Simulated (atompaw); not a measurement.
u(r) = r·R(r): atom against pseudo-atom (Pa (Z = 91))

Columns: radius, all-electron u(r) and pseudo u(r) of the 6s shell (level -46.03 eV) of protactinium in the configuration [Xe] 4f14 5d10 5f2 6s2 6p6 6d1 7s1.75 7p0.25; PBE, scalar-relativistic, PAW (atompaw) scheme, atompaw 4.2.0.5.

| r (bohr) | all-electron | pseudo |
| --- | --- | --- |
| 0.115 | -0.2660 | 0.2251 |
| 0.231 | 0.3484 | 0.4441 |
| 0.346 | 0.0937 | 0.6454 |
| 0.462 | -0.4152 | 0.8259 |
| 0.577 | -0.5424 | 0.9768 |
| 0.692 | -0.3273 | 1.0958 |
| 0.808 | 0.0375 | 1.1812 |
| 0.923 | 0.3953 | 1.2311 |
| 1.038 | 0.6765 | 1.2473 |
| 1.154 | 0.8633 | 1.2323 |
| 1.269 | 0.9605 | 1.1905 |
| 1.385 | 0.9883 | 1.1261 |
| 1.500 | 0.9656 | 1.0458 |
| 1.615 | 0.9099 | 0.9547 |
| 1.731 | 0.8342 | 0.8576 |
| 1.846 | 0.7498 | 0.7608 |
| 1.962 | 0.6626 | 0.6667 |
| 2.077 | 0.5788 | 0.5797 |
| 2.192 | 0.5004 | 0.5004 |
| 2.308 | 0.4284 | 0.4284 |
| 2.423 | 0.3648 | 0.3648 |
| 2.538 | 0.3088 | 0.3088 |
| 2.654 | 0.2598 | 0.2598 |
| 2.769 | 0.2180 | 0.2180 |
| 2.885 | 0.1820 | 0.1820 |
| 3.000 | 0.1518 | 0.1518 |

Task: How many radial nodes do the two functions have?

Result: The all-electron 6s function has n − l − 1 = 5 (the table is too coarse to show those close to the nucleus); the pseudo-wave has 0, since the states of the same l below it are removed with the core.

Task: At about which radius was the pseudo-wave matched?

Result: 2.25 bohr, where the columns begin to agree (steps of 0.12 bohr).

Task: Where does each function peak?

Result: Outermost all-electron maximum near 1.39 bohr, pseudo maximum near 1.04 bohr (to the table’s step).

Task: Is the pseudo-wave norm-conserving?

Result: No, it belongs to a PAW set: the norm inside the radius is not constrained, and the difference is carried by the augmentation charge.

The atompaw run behind this took 10 s of wall time on one thread (processor not recorded).
